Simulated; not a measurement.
Problem. These are the eigenvalues of the occupied orbitals of an atom or ion with whole-number occupations (hartree). All-electron calculation, Dirac Kohn-Sham, PBE, spin-unpolarised, spherical densities, point nucleus. Program: a radial shooting solver on a logarithmic mesh with Libxc functionals.

orbital  eigenvalue
1s1/2     -3422.530
2s1/2     -617.6331
2p1/2     -593.6002
2p3/2     -503.3056
3s1/2     -150.3554
3p1/2     -139.5084
3p3/2     -119.2208
3d3/2     -101.5559
3d5/2     -97.27348
4s1/2     -35.45246
4p1/2     -30.71802
4p3/2     -25.68498
4d3/2     -18.01287
4d5/2     -17.07407
4f5/2      -7.09702
5s1/2      -6.92959
4f7/2      -6.87735
5p1/2      -5.26463
5p3/2      -4.26728
5d3/2      -1.92467
5d5/2      -1.79771
6s1/2      -1.21876
6p1/2      -0.84151

Which element is it, and in what charge state? The configuration may be excited. Open shells, if any, fill j = l - 1/2 first.

Solution. Z = 84, polonium, charge +2: Po2+ in [Hg] 6p2. The list shows which subshells hold electrons but not how many an open one holds; the 1s level, -3422.5 hartree, gives Z - s = 82.7 by -(Z - s)^2/2, which with screening and relativity narrows Z to a few neighbours, and the depths of the outer levels then fix element, charge and occupations together.

The run behind this took 0.28 s on one thread (processor not recorded).
